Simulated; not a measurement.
Input:
A basis named .json is the Basis Set Exchange file of that set.

Input:
```yaml
crystal:
  periodic: [false, false, false]
  atoms:
    - {symbol: Si, position_ang: [-0.00516559, 0.00120856, 0.00336678]}
    - {symbol: O, position_ang: [1.38196873, -0.56400275, -0.38810617]}
    - {symbol: F, position_ang: [-0.70509950, -0.24960992, 1.34259802]}
    - {symbol: F, position_ang: [-0.73754981, 0.87443325, -1.01424822]}
    - {symbol: H, position_ang: [2.00041216, -1.12830789, 0.10256634]}
basis:
  gaussian:
    orbitals: aug-cc-pV_D+d_Z.json
total_charge: 1
magnetization: {spin_polarized: false}
correlation: {method: ccsd_t, electrons: outside_noble_gas}
output: {forces: true}
```

Problem. Which total energy does the run end on?

Solution. -563.84851 Eh (CCSD(T)/aug-cc-pV(D+d)Z). The basis has 110 functions. The run takes about 40 core-seconds (a rough figure).
